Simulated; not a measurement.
Values are calculated unless marked as measured or tabulated.
Pa XXIX, 63 electrons, occupied as [Kr] 4d10 4f14 5s2 5p1.

Code: a radial shooting solver on a logarithmic mesh with Libxc functionals. Model: scalar-relativistic Kohn-Sham, r2SCAN, spin-polarised, spherical densities, finite nucleus; open shells are filled with parallel spins first (spin-orbit coupling, left out, can overturn this in heavy ions); meta-GGA in the generalised Kohn-Sham scheme; Fermi nuclear charge, rms radius 5.6995 fm.

Energy parts (eV):
part                       energy
total                  -730860.69
kinetic                 856098.05
electron-nucleus      -1797788.31
Hartree                 222632.61
exchange-correlation    -11803.04

Orbitals (lengths in bohr, moments of r in powers of bohr; <r^-3> diverges for s and p1/2):
orbital	occ.	eigenvalue (eV)	<r>	<r^-3>
1s up	1	-113797.0	0.01388	-
1s down	1	-113796.4	0.01388	-
2s up	1	-21848.20	0.05824	-
2s down	1	-21848.08	0.05824	-
2p up	3	-18354.68	0.05410	45400
2p down	3	-18354.37	0.05410	45400
3s up	1	-6064.791	0.1500	-
3s down	1	-6064.615	0.1500	-
3p up	3	-5087.641	0.1539	11020
3p down	3	-5087.410	0.1539	11020
3d up	5	-4223.693	0.1400	1235
3d down	5	-4223.434	0.1400	1235
4s up	1	-2077.896	0.3237	-
4s down	1	-2077.387	0.3237	-
4p up	3	-1754.507	0.3467	2930
4p down	3	-1754.009	0.3466	2930
4d up	5	-1422.632	0.3577	302.5
4d down	5	-1422.040	0.3575	302.6
4f up	7	-1071.176	0.3493	68.72
4f down	7	-1070.510	0.3490	68.82
5s up	1	-957.0693	0.6302	-
5s down	1	-952.6961	0.6289	-
5p up	1	-840.7382	0.6813	904.6
5p down	0	-836.1258	0.6808	908.4

The highest occupied level is 5p up at -840.74 eV. The spin density at the nucleus is -53.00 e/bohr^3 (1s -15.87, 2s 7.27, 3s 11.61, 4s 12.21, 5s -68.23). Summed over all electrons, <r^2> = 6.374 bohr^2, which gives a Langevin (diamagnetic) susceptibility term of -5.05 x 10^-6 cm^3/mol. The density falls to 0.001 e/bohr^3 at r = 1.41 bohr. The electron density at the nucleus is 6.298e+06 e/bohr^3 (large components only). Spin moment in Bohr magnetons: 1. For comparison, the ionisation energy in NIST's Atomic Spectra Database is 920 eV (theoretical). In exact Kohn-Sham theory the highest level is minus the ionisation energy, but local and semilocal functionals leave it too shallow, through self-interaction and a potential that decays too fast; potentials with the right tail come closer.

The run behind this took 0.26 s (wall time) on one thread (processor not recorded).
